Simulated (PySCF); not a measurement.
## Ionisation energy (adiabatic, 0 K with zero-point energy, eV)

Computed at ωB97X-D3(BJ)/ma-def2-SVP // PBE0-D3(BJ)/def2-SVP with PySCF (density fitting, grid level 2). The prefix ma- adds one diffuse s and one diffuse p function on all atoms but H. ωB97X-D3(BJ) is ωB97X-V with D3(BJ) in place of VV10. Zero-point energies come from unscaled GFN2-xTB harmonic frequencies. These were taken at the GFN2-xTB minima.

| molecule | value |
| --- | --- |
| N,N-diethyl-N',N'-dimethylhydrazine, `CCN(CC)N(C)C` (C6H16N2) | 6.64 |
| `CCN(CC)P1N(C)CCN1C` (C8H20N3P) | 7.00 |
| 1,4-cyclohexadiene, `C1=CCC=CC1` (C6H8) | 8.65 |
| `Cc1cpcc([SiH3])c1` (C6H9PSi) | 8.71 |
| di-tert-butyl ether, `CC(C)(C)OC(C)(C)C` (C8H18O) | 8.85 |
| 4-tert-butylbenzoic acid, `CC(C)(C)c1ccc(C(=O)O)cc1` (C11H14O2) | 8.88 |
| `CCC1CCCCC1` (C8H16) | 9.63 |
| 2,2,3,3,4,4,4-heptafluoro-1-butanol, `OCC(F)(F)C(F)(F)C(F)(F)F` (C4H3F7O) | 11.09 |

Gas phase, one low conformer a species, no spin-orbit coupling; the best conformer of a species may have been missed, which can turn small differences round.

ma-def2-SVP is a small basis, whose errors can reach tens of kJ/mol.

Timing: 8 timed runs behind this (inputs of 14 to 32 atoms) took 3.9 to 84 min of wall time each (median 13 min), on one thread of various Arm Neoverse and Intel Xeon processors. The hosts were shared, so the times are rough.
